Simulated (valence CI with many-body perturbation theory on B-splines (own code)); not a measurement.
Energy levels of Th⁵⁸⁺

Computed by valence CI with perturbative core correlation (CI+MBPT): four valence electrons over a frozen Dirac-Fock core [Ar] 3d10, radial functions for each j: 9 s, 9 p, 8 d, 6 f, 3 g, 1 h, with the one-electron correlation potential Σ1, the two-electron term Σ2, the three-electron term Σ3, Breit, model QED; selected CI, second order for the rest, scaled by the run's own slope (own B-spline code, finite nucleus).

The last digits are not significant, and no measured levels were compared; by estimate large intervals hold to a few tenths of a per cent, small ones and those within an open d or f shell to about a per cent.

Levels 1 to 34 of 34, with energies above the lowest level, (4s^2 4p1/2^2) J=0. "Leading %" is the weight of the configuration and term that name the level; weights of strongly mixed levels are sums over their largest components and can fall short, so below about 35 % the name and the second component can differ from the true leading terms, or belong to a minority configuration. In the jj column 3d3/2^4 stands for four electrons in 3d with j = 3/2. Lifetimes count E1, E2, E3, M1 and M2 decay at the calculated energies, and are blank where another channel may lead or the interval is too uncertain; long ones can be off by a factor of two.

| No. | Configuration | Term | J | E (eV) | Leading % | g | Lifetime | Leading jj |
| --- | --- | --- | --- | --- | --- | --- | --- | --- |
| 1 | 4s²4p² | ³P | 0 | 0.00 | 68 |  |  | 4s^2 4p1/2^2 (100 %) |
| 2 | 4s²4p² | ³P | 1 | 270.42 | 100 | 1.494 | 8.27 ns | 4s^2 4p1/2 4p3/2 (100 %) |
| 3 | 4s²4p² | ¹D | 2 | 276.02 | 65 | 1.165 | 103 ns | 4s^2 4p1/2 4p3/2 (100 %) |
| 4 | 4s4p³ | ³P° | 2 | 411.05 | 48 | 1.523 | 20.9 ps | 4s 4p1/2^2 4p3/2 (98 %) |
| 5 | 4s4p³ | ³D° | 1 | 430.23 | 32 | 1.102 | 532 fs | 4s 4p1/2^2 4p3/2 (94 %) |
| 6 | 4s²4p4d | ³F° | 2 | 481.00 | 75 | 0.755 | 27.5 ps | 4s^2 4p1/2 4d3/2 (99 %) |
| 7 | 4s²4p4d | ³D° | 1 | 506.31 | 49 | 0.844 | 144 fs | 4s^2 4p1/2 4d3/2 (94 %) |
| 8 | 4s²4p4d | ³P° | 2 | 550.77 | 46 | 1.288 | 1.24 ps | 4s^2 4p1/2 4d5/2 (98 %) |
| 9 | 4s²4p² | ³P | 2 | 550.79 | 65 | 1.319 | 2.32 ns | 4s^2 4p3/2^2 (99 %) |
| 10 | 4s²4p4d | ³F° | 3 | 552.06 | 50 | 1.108 | 1.67 ps | 4s^2 4p1/2 4d5/2 (99 %) |
| 11 | 4s²4p² | ¹S | 0 | 562.94 | 68 |  | 2.17 ns | 4s^2 4p3/2^2 (99 %) |
| 12 | 4s4p²4d | ³D | 1 | 623.25 | 45 | 0.454 | 9.14 ps | 4s 4p1/2^2 4d3/2 (99 %) |
| 13 | 4s4p²4d | ³D | 2 | 628.48 | 30 | 1.126 | 9.13 ps | 4s 4p1/2^2 4d3/2 (98 %) |
| 14 | 4s4p³ | ³D° | 2 | 675.80 | 49 | 1.550 | 1.19 ps | 4s 4p1/2 4p3/2^2 (98 %) |
| 15 | 4s4p³ | ³D° | 3 | 687.83 | 97 | 1.320 | 1.49 ps | 4s 4p1/2 4p3/2^2 (97 %) |
| 16 | 4s4p²4d | ³D | 3 | 689.49 | 36 | 1.342 | 1.56 ps | 4s 4p1/2^2 4d5/2 (98 %) |
| 17 | 4s4p³ | ³P° | 0 | 695.37 | 95 |  | 732 fs | 4s 4p1/2 4p3/2^2 (95 %) |
| 18 | 4s4p²4d | ³F | 2 | 700.16 | 27 | 1.032 | 1.46 ps | 4s 4p1/2^2 4d5/2 (97 %) |
| 19 | 4s4p³ | ³P° | 1 | 705.66 | 42 | 1.298 | 421 fs | 4s 4p1/2 4p3/2^2 (95 %) |
| 20 | 4s4p³ | ¹D° | 2 | 707.48 | 70 | 1.084 | 303 fs | 4s 4p1/2 4p3/2^2 (92 %) |
| 21 | 4s4p³ | ³S° | 1 | 709.42 | 35 | 1.344 | 235 fs | 4s 4p1/2 4p3/2^2 (98 %) |
| 22 | 4s²4p4d | ³D° | 2 | 772.88 | 49 | 1.051 | 164 fs | 4s^2 4p3/2 4d3/2 (91 %) |
| 23 | 4s²4p4d | ³F° | 3 | 775.10 | 47 | 1.084 | 235 fs | 4s^2 4p3/2 4d3/2 (96 %) |
| 24 | 4s²4p4d | ³P° | 1 | 775.44 | 55 | 1.102 | 192 fs | 4s^2 4p3/2 4d3/2 (95 %) |
| 25 | 4s²4p4d | ³P° | 0 | 775.44 | 95 |  | 203 fs | 4s^2 4p3/2 4d3/2 (95 %) |
| 26 | 4s²4p4f | ³G | 3 | 777.94 | 72 | 0.818 | 2.02 ps | 4s^2 4p1/2 4f5/2 (98 %) |
| 27 | 4s²4p4f | ³F | 2 | 786.11 | 46 | 0.876 | 2.03 ps | 4s^2 4p1/2 4f5/2 (98 %) |
| 28 | 4s²4p4f | ³D | 3 | 800.23 | 52 | 1.196 | 2.42 ps | 4s^2 4p1/2 4f7/2 (98 %) |
| 29 | 4s²4p4f | ³G | 4 | 800.56 | 43 | 1.079 | 3.22 ps | 4s^2 4p1/2 4f7/2 (98 %) |
| 30 | 4s²4p4d | ³F° | 4 | 816.16 | 99 | 1.243 | 4.96 ns | 4s^2 4p3/2 4d5/2 (99 %) |
| 31 | 4s²4p4d | ³P° | 2 | 823.18 | 44 | 1.232 | 2.17 ps | 4s^2 4p3/2 4d5/2 (97 %) |
| 32 | 4s²4p4d | ³D° | 3 | 839.18 | 62 | 1.205 | 645 fs | 4s^2 4p3/2 4d5/2 (96 %) |
| 33 | 4s²4p4d | ¹P° | 1 | 843.60 | 63 | 1.069 | 1.01 ps | 4s^2 4p3/2 4d5/2 (97 %) |
| 34 | 4p⁴ | ³P | 2 | 847.05 | 59 | 1.304 | 359 fs | 4p1/2^2 4p3/2^2 (87 %) |

The ionisation energy to 4s²4p ²P°1/2 of the next ion comes out as 3944.7 eV (NIST: 3943 ± 6 eV (theoretical)). All 34 levels together are meant to be complete up to 856.11 eV.

Run time: the run behind this took 52 s on one thread of Arm Neoverse V1. The host was shared, so the time is rough.
